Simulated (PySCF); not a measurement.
Po⁻ (polonium, charge -1): UHF calculation

Configuration: [Xe] 4f14 5d10 6s2 6p5, 2P determinant. Computed with PySCF 2.14 in x2c-TZVPPall with one added diffuse shell each of s, p, d, f type (12s8p7d4f, 99 functions), with scalar relativity by spin-free X2C-1e.

```json
{"Total energy": "-22191.564418 hartree", "One-electron energy": "-30343.0141 hartree", "Hartree (Coulomb) energy": "8557.8842 hartree", "Exchange energy": "-406.4346 hartree", "⟨S²⟩": "0.7620", "⟨L²⟩": "2.053", "Sum of ⟨r⟩": "55.32 bohr", "Sum of ⟨r²⟩": "97.64 bohr²", "Traceless quadrupole moment −½Σ⟨3z² − r²⟩ along its main axis": "4.58 e·bohr²", "Langevin diamagnetic susceptibility": "-77.3 ×10⁻⁶ cm³/mol"}
```

| shell | electrons | mean orbital energy (eV) | spread (eV) | rms radius, mean of both spins (bohr) |
| --- | --- | --- | --- | --- |
| 1s α | 1 | -93619.0 | 0 | 0.0175 |
| 1s β | 1 | -93619.0 | 0 | 0.0175 |
| 2s α | 1 | -17049.7 | 0 | 0.0706 |
| 2s β | 1 | -17049.7 | 0 | 0.0706 |
| 2p α | 3 | -14622.6 | 0.037 | 0.0654 |
| 2p β | 3 | -14622.5 | 0.014 | 0.0654 |
| 3s α | 1 | -4207.1 | 0 | 0.180 |
| 3s β | 1 | -4207.0 | 0 | 0.180 |
| 3p α | 3 | -3502.7 | 0.093 | 0.183 |
| 3p β | 3 | -3502.6 | 0.009 | 0.183 |
| 3d α | 5 | -2765.6 | 0.077 | 0.168 |
| 3d β | 5 | -2765.6 | 0.052 | 0.168 |
| 4s α | 1 | -1013.7 | 0 | 0.393 |
| 4s β | 1 | -1013.6 | 0 | 0.393 |
| 4p α | 3 | -778.10 | 0.188 | 0.419 |
| 4p β | 3 | -778.05 | 0.040 | 0.419 |
| 4d α | 5 | -498.49 | 0.176 | 0.444 |
| 4d β | 5 | -498.46 | 0.126 | 0.444 |
| 4f α | 7 | -193.76 | 0.194 | 0.466 |
| 4f β | 7 | -193.74 | 0.153 | 0.466 |
| 5s α | 1 | -190.04 | 0 | 0.866 |
| 5s β | 1 | -189.91 | 0 | 0.866 |
| 5p α | 3 | -120.11 | 0.409 | 0.980 |
| 5p β | 3 | -120.00 | 0.059 | 0.980 |
| 5d α | 5 | -35.695 | 0.525 | 1.26 |
| 5d β | 5 | -35.552 | 0.263 | 1.26 |
| 6s α | 1 | -16.436 | 0 | 2.32 |
| 6s β | 1 | -14.484 | 0 | 2.32 |
| 6p α | 3 | -2.796 | 1.316 | 3.37 |
| 6p β | 2 | -1.858 | 0 | 3.37 |

Spin-orbit coupling, absent here, splits the open shell strongly.

Densities and radii are taken from the X2C orbitals without a picture-change correction, which distorts them close to the nucleus.

Spin-orbit constants ζ (cm⁻¹) from the X2C one-electron operator on these orbitals: bare nucleus, nucleus screened by l(l+1)(2l+1)/3 electrons, and screened by the Breit-Pauli mean field of the electrons.

```json
{"shell": "2p", "bare": "12020000", "screened nucleus": "11730000", "mean field": "n/a"}
{"shell": "3p", "bare": "2739000", "screened nucleus": "2673000", "mean field": "n/a"}
{"shell": "3d", "bare": "419300", "screened nucleus": "369400", "mean field": "n/a"}
{"shell": "4p", "bare": "670900", "screened nucleus": "655000", "mean field": "n/a"}
{"shell": "4d", "bare": "94150", "screened nucleus": "82940", "mean field": "n/a"}
{"shell": "4f", "bare": "20250", "screened nucleus": "13500", "mean field": "n/a"}
{"shell": "5p", "bare": "125000", "screened nucleus": "122000", "mean field": "n/a"}
{"shell": "5d", "bare": "12030", "screened nucleus": "10590", "mean field": "n/a"}
{"shell": "6p", "bare": "9924", "screened nucleus": "9687", "mean field": "n/a"}
```

To first order the Landé constant is A = -9687 cm⁻¹, so the lowest level has J = 3/2 and lies 0.601 eV below the centre of the term. First order in ζ underestimates the shift of the j = l − 1/2 level at high Z.
